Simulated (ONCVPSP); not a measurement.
Logarithmic derivatives: protactinium, ONCV

```json
{
 "Element": "protactinium (Pa)",
 "Generator": "ONCVPSP 4.0.1",
 "Type": "optimised norm-conserving Vanderbilt (ONCV)",
 "Functional": "LDA (Perdew-Wang 92)",
 "Relativity": "fully relativistic",
 "Frozen core": "[Xe] 4f14 5d10",
 "Valence charge": "13",
 "Reference configuration": "5f2 6s2 6p6 6d1 7s1 (charge +1)",
 "Partial waves": "6s+7s: rc 2.40 bohr, ncon 3, nbas 7, qcut 5.5 1/bohr, 2 projectors; 6p: rc 1.90 bohr, ncon 3, nbas 7, qcut 4.1 1/bohr, 2 projectors, debl 1.7 Ha; 6d: rc 4.00 bohr, ncon 3, nbas 8, qcut 3.8 1/bohr, 3 projectors, debl 2.5 Ha; 5f: rc 1.65 bohr, ncon 4, nbas 9, qcut 11.1 1/bohr, 2 projectors, debl 2 Ha",
 "Local potential": "polynomial inside 1.40 bohr (lpopt 4, dvloc0 0 Ha)",
 "Core correction": "polynomial model core, fcfact 0.6"
}
```

Open shells are filled in proportion to 2j + 1.

The phase is arctan(r·R′/R) of the radial function R(r), unwrapped; energies in Ha, scanned from -3 to 5 Ha. A pole is an energy at which the radial function vanishes at the test radius. The pseudo phase is shifted by a multiple of π to meet the all-electron one at the reference energy, and phase errors are pseudo minus all-electron; the curves can meet again beyond the range given. Levels narrower than the energy grid can be missing from the lists of poles.

**Question.** For each channel, where are the poles, and over which energies does the pseudopotential scatter like the atom?

**Answer.**

```tsv
channel	radius (bohr)	reference energy (Ha)	poles, all-electron	poles, pseudo	unbroken range about the reference energy with phases within 0.05 rad	phase error 1 Ha above the reference energy (rad)
s	2.44	-0.34	-1.69, 3.00	-1.69, 0.49, 2.99	below 0.4	-3.113
p3/2	1.92	-0.97	1.06	1.06, 3.73	below 2.9	-0.000
p1/2	1.92	-1.28	0.13	0.13, 4.73	below 2.8	-0.000
d5/2	4.06	-0.29	-0.14, 1.31, 3.62	-0.14, 1.28, 3.55, 4.35	below 0.2	-0.029
d3/2	4.06	-0.31	-0.18, 1.25, 3.54	-0.18, 1.26, 3.54	below 0.2	+0.016
f7/2	1.68	-0.30	0.79	0.79	the whole range	+0.000
f5/2	1.68	-0.32	0.71	0.71	the whole range	+0.000
```

Note: no bound ghost flagged; GHOST(+) flagged for s at 13.6 eV, p3/2 at 96.2 eV, d5/2 at 117.5 eV, p1/2 at 131.2 eV, d3/2 at 162.8 eV.

Phases in the s channel:

| E (Ha) | all-electron | pseudo |
| --- | --- | --- |
| -2.98 | 1.250 | 1.250 |
| -2.54 | 1.088 | 1.088 |
| -2.10 | -0.522 | -0.523 |
| -1.66 | -1.589 | -1.589 |
| -1.22 | -1.756 | -1.756 |
| -0.78 | -1.889 | -1.889 |
| -0.34 | -2.113 | -2.113 |
| 0.10 | -2.751 | -2.755 |
| 0.54 | -3.902 | -6.921 |
| 0.98 | -4.348 | -7.482 |
| 1.42 | -4.512 | -7.650 |
| 1.86 | -4.596 | -7.736 |
| 2.30 | -4.651 | -7.792 |
| 2.74 | -4.692 | -7.833 |
| 3.18 | -4.727 | -7.869 |
| 3.62 | -4.761 | -7.905 |
| 4.06 | -4.798 | -7.947 |
| 4.50 | -4.847 | -8.008 |
| 4.94 | -4.926 | -8.124 |

The ONCVPSP run behind this took 13 s of wall time on one thread (processor not recorded).
